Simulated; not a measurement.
`COC(F)C(F)F` + H₂ → `FCC(F)F` + CH₃OH at 500 K and 1 bar (hydrogenolysis of a C–O bond).

Calculated with an electronic-structure code (gas phase, PBE0-D4/def2-TZVP geometries, no zero-point term in ΔE). CBS: MP2 limit from def2 TZ/QZ plus the TZ coupled-cluster correction, frozen cores. This one scheme is used for every species. One conformer a species, not always the lowest.

```json
{"species": "`COC(F)C(F)F`", "CCSD(T)/CBS energy (Eh)": "-491.69210", "H − E (kJ/mol)": "275.6", "S (J/(mol·K))": "425.6"}
{"species": "H₂", "CCSD(T)/CBS energy (Eh)": "-1.17544", "H − E (kJ/mol)": "41.0", "S (J/(mol·K))": "145.5"}
{"species": "`FCC(F)F`", "CCSD(T)/CBS energy (Eh)": "-377.27138", "H − E (kJ/mol)": "174.3", "S (J/(mol·K))": "347.4"}
{"species": "CH₃OH", "CCSD(T)/CBS energy (Eh)": "-115.61712", "H − E (kJ/mol)": "157.0", "S (J/(mol·K))": "265.4"}
```

H − E and S are ideal-gas, rigid-rotor, harmonic terms from PBE0-D4/def2-TZVP, for one conformer and one mirror image of each species. For small species the MP2-based limit differs from directly extrapolated CCSD(T) by up to some mEh (0.8 for H₂); such offsets cancel only in part. 1 Eh = 2625.50 kJ/mol, R = 8.31446 J/(mol·K).

Question: By hand: ΔE, ΔH, ΔS and ΔG.

Answer: ΔE = (-377.27138) + (-115.61712) − (-491.69210) − (-1.17544) = -0.02096 Eh = -55.0 kJ/mol. Δ(H − E) = 174.3 + 157.0 − 275.6 − 41.0 = 14.7, so ΔH = -40.3 kJ/mol. ΔS = 347.4 + 265.4 − 425.6 − 145.5 = 41.7 J/(mol·K). ΔG = -40.3 − 500 × (41.7)/1000 = -61.1 kJ/mol.

Question: By hand: the equilibrium constant, and the temperature at which ΔG would vanish if ΔH and ΔS stayed fixed.

Answer: log₁₀ K = −ΔG/(RT ln 10) = 6.4. ΔH and −TΔS have one sign here, so there is no such temperature.

TΔS isn't small against ΔH here. A doubt of 5 kJ/mol in ΔE shifts log₁₀ K by 0.5 here. Other conformers and mirror images would add mixing entropy, several J/(mol·K) or more a flexible species. These are equilibria of isolated gas molecules and say nothing of rates. Largest T1 diagnostic: 0.012 (customary marks: 0.02 for closed shells, 0.045 for open ones).

Wall times of runs on species here (2 to 12 atoms): PBE0-D4/def2-TZVP relaxation (4 runs), 0.15 to 22 s each; PBE0-D4/def2-TZVP vibrational analysis (4 runs), 0.15 s to 2.2 min each. They ran on 2 to 8 threads of Arm Neoverse V2 (where recorded). Some hosts were shared, so the times are rough. The program was a development build.
